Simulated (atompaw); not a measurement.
## Building the PAW (atompaw) potential for Gd (LDA (PW92), scalar-relativistic).

atompaw 4.2.0.5 was run on this input:

```
Gd 64
LDA-PW scalarrelativistic loggrid 2001 logderivrange -3 5 201
6 6 5 4 0 0
6 0 1.75
6 1 0
5 2 1
4 3 7
0 0 0
c
c
c
c
c
v
c
c
c
c
v
c
c
v
v
3
3.00 2.60 2.45 1.65
y
-0.1
n
y
0.9
n
y
2.05
n
y
-0.05
n
custom rrkj gramschmidtortho sinc
4 0 ultrasoft
3.00
3.00
3.00
3.00
1.95
1.95
1.10
1.10
PWSCFOUT
UPFDX 0.0125d0 UPFXMIN -7.d0 UPFZMESH 64.d0
END
```

Command:

```bash
atompaw < Gd.input > Gd.log
```

The program printed (summary file):

```
Completed calculations for Gd (AE)

 Exchange-correlation type: LDA, Perdew-Wang correlation

 Radial integration grid is logarithmic
 r0 =   1.0575335E-04 h =   6.7682145E-03   n =      2001 rmax =   8.0000000E+01

 Scalar relativistic calculation

 AEatom converged in  32 iterations
   nz     =  64.00
   delta  =       3.626865315016E-15

 All Electron Orbital energies:
  n  l      occupancy      energy
  1  0      2.0000000E+00 -3.6792751E+03
  2  0      2.0000000E+00 -6.0767100E+02
  3  0      2.0000000E+00 -1.3476240E+02
  4  0      2.0000000E+00 -2.7192575E+01
  5  0      2.0000000E+00 -3.7750490E+00
  6  0      1.7500000E+00 -4.0590867E-01
  2  1      6.0000000E+00 -5.4100324E+02
  3  1      6.0000000E+00 -1.1411022E+02
  4  1      6.0000000E+00 -2.0380587E+01
  5  1      6.0000000E+00 -2.1206835E+00
  6  1      0.0000000E+00 -1.7954374E-01
  3  2      1.0000000E+01 -8.6788659E+01
  4  2      1.0000000E+01 -1.0956056E+01
  5  2      1.0000000E+00 -2.9996875E-01
  4  3      7.0000000E+00 -7.6374708E-01

 Total energy
   Total                    :   -22527.04240079675947

 ---
 Completed calculations for Gd (SC)

 Exchange-correlation type: LDA, Perdew-Wang correlation

 Radial integration grid is logarithmic
 r0 =   1.0575335E-04 h =   6.7682145E-03   n =      2001 rmax =   8.0000000E+01

 Scalar relativistic calculation

 SCatom converged in   5 iterations
   nz     =  64.00
   delta  =       1.930850598511E-14

 Valence Electron Orbital energies:
  n  l      occupancy      energy
   6  0      1.7500000E+00 -4.0590866E-01
   6  1      0.0000000E+00 -1.7954374E-01
   5  2      1.0000000E+00 -2.9996875E-01
   4  3      7.0000000E+00 -7.6374708E-01

 Total energy
   Total                    :   -22527.04240079564988
   Valence                  :     -529.43693372244149

 PAW parameters:
       lmax =            3
         rc =    3.0023901880053487
        irc =         1516
   rc_shape =    2.6045783925466459
    rc_vloc =    2.4506525498103606
    rc_core =    1.6549605112440131
   Vloc: Non norm-conserving form with l= 4;e=   0.0000E+00
   Projector type: RRKJ pseudization + Gram-Schmidt ortho.
   Sinc^2 compensation charge shape zeroed at   2.6046E+00

 Number of basis functions     8
 No.   n  nodes  l      Energy         Cp coeff         Occ
  1    6    5    0   -0.4059087E+00  0.1000000E+01  0.1750000E+01
  2  999    6    0   -0.1000000E+00  0.2290170E-02  0.0000000E+00
  3    6    4    1   -0.1795437E+00  0.1000000E+01  0.0000000E+00
  4  999    5    1    0.9000000E+00  0.1216190E+00  0.0000000E+00
  5    5    2    2   -0.2999687E+00  0.1000000E+01  0.1000000E+01
  6  999    3    2    0.2050000E+01 -0.1645345E+00  0.0000000E+00
  7    4    0    3   -0.7637471E+00  0.1000000E+01  0.7000000E+01
  8  999    1    3   -0.5000000E-01  0.6082027E-02  0.0000000E+00

 Eigenvalues of overlap operator (in the basis of projectors):
    1        4.23360081E-01
    2        1.27520540E+00
    3        1.79821524E+00
    4        6.31893230E+00
    5        6.44145714E+00
    6        2.49290893E+01
    7        3.40605528E+01
    8        6.42421228E+01

 Orbital leakage outside PAW augmentation regions
   orb  is_core?  %out_of_sphere
   1 0    T           0.00
   2 0    T           0.00
   3 0    T           0.00
   4 0    T           0.00
   5 0    T           0.28
   6 0    F          73.06
   2 1    T           0.00
   3 1    T           0.00
   4 1    T           0.00
   5 1    T           1.78
   6 1    F          91.53
   3 2    T           0.00
   4 2    T           0.00
   5 2    F          34.12
   4 3    F           0.42

 Summary of PAW energies
   Total valence energy     :   -529.43693474994143
   Smooth energy            :     56.72836335486643
   One center               :   -586.16529810480790
   Smooth kinetic           :     83.20430557357993
   Vloc energy              :     -8.04236036240961
   Smooth exch-corr         :    -20.76993835028654
   One-center xc            :   -461.04120013861882
```

Note: ghost states, extra bound levels that the all-electron valence spectrum of the same l lacks: s at -32.1 eV, p at -25.7 eV. A true bound ghost makes a file unfit for plane-wave use.

The run took about 10 s on one core of a shared server CPU.
